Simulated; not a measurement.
Two isomers of C2H6BN: A = `CB1CN1`, B = `[BH3-][N+]#CC`.

Isolated molecules relaxed with PBE0-D4/def2-TZVP; ΔE leaves out vibrations. CCSD(T)/CBS is the MP2 limit (def2-TZVPP, def2-QZVPP) plus CCSD(T) − MP2 in def2-TZVPP, frozen cores. This one scheme is used for every species. DFT in def2-TZVPP. B3LYP here is the variant with VWN-RPA as its local correlation; programs differ in this.

(1) Which is lower in electronic energy at CCSD(T)/CBS, and by how much? (An estimate is asked.)

(2) Give E(B) − E(A) in kcal/mol with B2PLYP, CCSD(T)/def2-TZVPP, MP2/def2-TZVPP, BLYP-D4, B3LYP, ωB97M-V, B3LYP-D4. (Best estimate.)

(3) Does the order hold for the free energy at 298.15 K (harmonic terms from PBE0-D4)? (An estimate is asked.)

Largest T1 diagnostic: 0.013.

Answers

(1) The program gave: A, by 11.2 kcal/mol.

(2) The calculation gave: B2PLYP 8.0, CCSD(T)/def2-TZVPP 9.0, MP2/def2-TZVPP 8.8, BLYP-D4 4.6, B3LYP 8.3, ωB97M-V 13.4, B3LYP-D4 8.5. None reverses the order clearly.

(3) Computed: Yes: G(B) − G(A) = +8.0 kcal/mol. Modes under 60 cm⁻¹, often nearly free rotors, make the harmonic entropy too high.

Leaving LDA and LC-ωPBE aside and taking each functional with its dispersion term where it has one, the values, not all of them listed here, spread over 9.9 kcal/mol, from BLYP-D4 to r2SCAN0-D4. LDA lies +4.3 kcal/mol from PBE without D4. From r2SCAN to r2SCAN0 (25 % exact exchange), in def2-TZVPP and without D4, E(B) − E(A) moves by +3.5 kcal/mol.

Wall times of runs on species here (10 atoms): BLYP-D4/def2-TZVPP single point (2 runs), 2.4 to 2.9 s each on 2 threads; B3LYP-D4/def2-TZVPP single point (2 runs), 4.1 to 6 s each on 2 threads; CCSD(T)/def2-QZVPP single point, 14 s on one NVIDIA H100 GPU, with 2 threads; PBE0-D4/def2-TZVP vibrational analysis (2 runs), 2 to 3.8 min each on 2 threads. The processor was Arm Neoverse V1 (where recorded). Some hosts and some GPUs were shared, and the program was a development build.
